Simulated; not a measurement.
Values are calculated unless marked as measured or tabulated.
All-electron atom: Rn4+ in [Hg] 6p2 (the NIST ground configuration).

Level of theory: Dirac Kohn-Sham, PBE, spin-unpolarised, spherical densities, finite nucleus; open shells fill j = l - 1/2 first; Fermi nuclear charge, rms radius 5.6915 fm (a radial shooting solver on a logarithmic mesh with Libxc functionals).

Energy parts (hartree):
| part | energy |
|---|---|
| total | -23608.4766 |
| kinetic | 27966.9708 |
| electron-nucleus | -60016.1885 |
| Hartree | 8863.6509 |
| exchange-correlation | -422.9097 |

Orbitals (lengths in bohr, moments of r in powers of bohr; <r^-3> diverges for s and p1/2; r(90%) holds 90 % of the orbital's charge):
orbital  occ.  eigenvalue (hartree)  r(90%)  <r^-3>      <r>  small-component weight
1s1/2       2             -3616.073  0.0277       -  0.01505                1.09e-01
2s1/2       2             -659.1770  0.0985       -  0.06253                2.53e-02
2p1/2       2             -634.6295  0.0857       -  0.05103                2.55e-02
2p3/2       4             -533.5520  0.0982   27700  0.06045                2.21e-02
3s1/2       2             -162.8248   0.240       -   0.1626                8.60e-03
3p1/2       2             -151.6055   0.231       -   0.1532                8.56e-03
3p3/2       4             -128.7448   0.255    6674   0.1703                7.57e-03
3d3/2       4             -110.4012   0.229    1178   0.1475                7.46e-03
3d5/2       6             -105.6144   0.236   940.5   0.1526                7.20e-03
4s1/2       2             -40.00388   0.511       -   0.3565                3.03e-03
4p1/2       2             -35.04288   0.517       -   0.3563                2.93e-03
4p3/2       4             -29.29642   0.566    1690   0.3915                2.55e-03
4d3/2       4             -21.23608   0.583   274.6   0.3923                2.34e-03
4d5/2       6             -20.16522   0.599   213.8   0.4033                2.25e-03
4f5/2       6              -9.64481   0.635   49.67   0.4043                1.90e-03
4f7/2       8              -9.38594   0.643   46.85   0.4100                1.86e-03
5s1/2       2              -8.93256    1.09       -   0.7695                8.83e-04
5p1/2       2              -7.13211    1.16       -   0.8109                7.94e-04
5p3/2       4              -5.92889    1.28   350.6   0.8943                6.71e-04
5d3/2       4              -3.33663    1.55   43.11    1.049                4.88e-04
5d5/2       6              -3.17188    1.59   33.00    1.082                4.61e-04
5f5/2       0              -0.88588    3.35   1.874    2.105                1.25e-04
5f7/2       0              -0.87690    3.40   1.738    2.137                1.21e-04
6s1/2       2              -2.24112    2.48       -    1.751                1.97e-04
6p1/2       2              -1.76068    2.80       -    1.961                1.57e-04
6p3/2       0              -1.56861    3.07   56.23    2.154                1.32e-04
7s1/2       0              -0.92729    4.93       -    3.548                6.15e-05

The highest occupied level is 6p1/2 at -47.910 eV. The electron density at the nucleus is 3.76e+06 e/bohr^3. For comparison, the ionisation energy in NIST's Atomic Spectra Database is 53 eV (theoretical). In exact Kohn-Sham theory the highest level is minus the ionisation energy, but local and semilocal functionals leave it too shallow, through self-interaction and a potential that decays too fast; potentials with the right tail come closer. The density falls to 0.001 e/bohr^3 at r = 3.45 bohr.

Beside tabulated values, note that spin-unpolarised runs miss the spin-polarisation part of the exchange energy of open shells.

The calculation behind this took 0.17 s of wall time on one thread (processor not recorded).
